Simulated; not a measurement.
`[SiH3][SiH2]Br` + `[BH2][AlH][OH]` → `[BH2][AlH][O][SiH3]` + `[SiH3]Br` at 400 K and 1 bar (cleavage of the Si–Si bond).

Isolated molecules relaxed with PBE0-D4/def2-TZVP; ΔE leaves out vibrations. CBS: MP2 limit from def2 TZ/QZ plus the TZ coupled-cluster correction, frozen cores. For Br outer-core shells are correlated without core-valence functions, which leaves a few kJ/mol of doubt a bond. Scalar relativity is left out up to krypton. One conformer a species, not always the lowest.

```json
{"species": "`[SiH3][SiH2]Br`", "CCSD(T)/CBS energy (Eh)": "-3154.51510", "H − E (kJ/mol)": "140.8", "S (J/(mol·K))": "364.4"}
{"species": "`[BH2][AlH][OH]`", "CCSD(T)/CBS energy (Eh)": "-344.39123", "H − E (kJ/mol)": "130.3", "S (J/(mol·K))": "325.1"}
{"species": "`[BH2][AlH][O][SiH3]`", "CCSD(T)/CBS energy (Eh)": "-634.71196", "H − E (kJ/mol)": "182.5", "S (J/(mol·K))": "422.6"}
{"species": "`[SiH3]Br`", "CCSD(T)/CBS energy (Eh)": "-2864.23411", "H − E (kJ/mol)": "85.0", "S (J/(mol·K))": "279.6"}
```

H − E and S are ideal-gas, rigid-rotor, harmonic terms from PBE0-D4/def2-TZVP, for one conformer and one mirror image of each species. 1 Eh = 2625.50 kJ/mol, R = 8.31446 J/(mol·K).

Task: By hand: ΔE, ΔH, ΔS and ΔG.

Result: ΔE = (-634.71196) + (-2864.23411) − (-3154.51510) − (-344.39123) = -0.03974 Eh = -104.3 kJ/mol. Δ(H − E) = 182.5 + 85.0 − 140.8 − 130.3 = -3.6, so ΔH = -107.9 kJ/mol. ΔS = 422.6 + 279.6 − 364.4 − 325.1 = 12.7 J/(mol·K). ΔG = -107.9 − 400 × (12.7)/1000 = -113.0 kJ/mol.

Task: By hand: the equilibrium constant, and the temperature at which ΔG would vanish if ΔH and ΔS stayed fixed.

Result: log₁₀ K = −ΔG/(RT ln 10) = 14.8. ΔH and −TΔS have one sign here, so there is no such temperature.

The number of gas molecules stays the same, so ΔS is small and ΔH decides. A doubt of 5 kJ/mol in ΔE shifts log₁₀ K by 0.7 here. Other conformers and mirror images would add mixing entropy, several J/(mol·K) or more a flexible species. Modes under 60 cm⁻¹, often nearly free rotors, make the harmonic entropy too high. These are equilibria of isolated gas molecules and say nothing of rates. Largest T1 diagnostic: 0.012 (customary marks: 0.02 for closed shells, 0.045 for open ones).

ΔS is within the doubt of such terms, so its sign, and with it that verdict, could turn.

Wall times of runs on species here (5 to 10 atoms): PBE0-D4/def2-TZVP relaxation (4 runs), 5.5 to 21 s each; PBE0-D4/def2-TZVP vibrational analysis (4 runs), 20 s to 2.9 min each. They ran on 2 to 4 threads of Arm Neoverse V1 or Arm Neoverse V2 (where recorded). Some hosts were shared, so the times are rough. The program was a development build.
